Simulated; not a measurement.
No IV, configuration [Rn] 5f13 (the NIST ground configuration). Method: scalar-relativistic Kohn-Sham, BP86, spin-polarised, spherical densities, finite nucleus; open shells are filled with parallel spins first (spin-orbit coupling, left out, can overturn this in heavy ions); Fermi nuclear charge, rms radius 5.9 fm (estimated from 0.836 A^(1/3) + 0.57 fm); computed with a radial shooting solver on a logarithmic mesh with Libxc functionals.

Normalised radial functions P(r) = r R(r), r in bohr:

r,5d down,6p down
0.00183,0.0002,0.0087
0.002841,0.0007,0.0170
0.004377,0.0022,0.0321
0.006795,0.0069,0.0592
0.01055,0.0208,0.1019
0.01625,0.0577,0.1537
0.02524,0.1485,0.1839
0.03918,0.3245,0.1183
0.06036,0.5320,-0.0840
0.09371,0.4968,-0.2503
0.1455,-0.1343,-0.0071
0.2241,-0.7915,0.3456
0.348,-0.1273,-0.0795
0.5404,1.2163,-0.4890
0.8323,1.1643,0.3100
1.292,0.3686,0.9637
2.007,0.0390,0.6170
3.091,0.0010,0.1467
4.799,0.0000,0.0095

5d down: eigenvalue -178.19 eV, 2 radial nodes at r = 0.136, 0.362 bohr, <r> = 0.715 bohr, 90 % of the charge inside 1.04 bohr. 6p down: eigenvalue -54.584 eV, 4 radial nodes at r = 0.0517, 0.147, 0.332, 0.733 bohr, <r> = 1.51 bohr, 90 % of the charge inside 2.17 bohr.

The calculation behind this took 0.38 s on one thread (processor not recorded).
